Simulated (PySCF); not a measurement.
Computed properties of Al(Cl)(OH)2(OH2) (AlClH4O3), SMILES O.[OH][Al]([OH])[Cl] (of its parts, which are bonded in the computed structure), neutral, multiplicity 1

Al(Cl)(OH)2(OH2) (AlClH4O3), SMILES O.[OH][Al]([OH])[Cl] (of its parts, which are bonded in the computed structure), neutral, multiplicity 1. Geometry optimised at B3LYP-D3(BJ)/def2-SVP. The structure was generated by enumeration; whether it is a known compound was not checked. The values are those of a single conformer. All values are computed for the isolated molecule unless a solvent is named; none is compared with measurement here.

**Structure.** The optimised structure has Cs symmetry. All 21 harmonic modes at B3LYP-D3(BJ)/def2-SVP (PySCF) are real, so it is a minimum.

**Vibrations.** The strongest infrared lines (harmonic, unscaled, degenerate partners summed) lie at 648 cm⁻¹ (313 km/mol, H 72 %, Al 14 %, O 13 %), 646 cm⁻¹ (247 km/mol, H 64 %, O 31 %), 3786 cm⁻¹ (204 km/mol, H 93 %). The softest mode is at 82 cm⁻¹ and the zero-point energy is 34.1 kcal/mol.

**Electronic structure.** B3LYP/def2-TZVP (PySCF) places the frontier levels at -8.00 and -0.61 eV, a gap of 7.39 eV, and gives a dipole moment of 2.83 D and a mean polarisability of 47.0 bohr³. PBE/def2-TZVP (PySCF) at the same geometry gives -6.68 and -1.14 eV, so its gap is 1.85 eV narrower. An orbital gap is neither the optical nor the fundamental gap.

**Excitations.** TDDFT-PBE0/def2-SVPD (PySCF) has S1 at 6.60 eV (188 nm, f = 0.002, dark); the most intense of the 10 singlets computed lies at 7.83 eV (f = 0.16). T1 (TDA) is at 6.45 eV. TDDFT-PBE/def2-SVPD (PySCF) puts S1 at 5.40 eV. No vertical singlet excitation falls in the visible range (under 3.1 eV).

**NMR.** GIAO shifts at HF/pcSseg-1 (PySCF) (non-relativistic, atoms alike by connectivity averaged): ¹H from 1.6 to 5.0 ppm against TMS. Without spin–orbit terms, shifts of atoms bonded to Cl or Br come out too high.
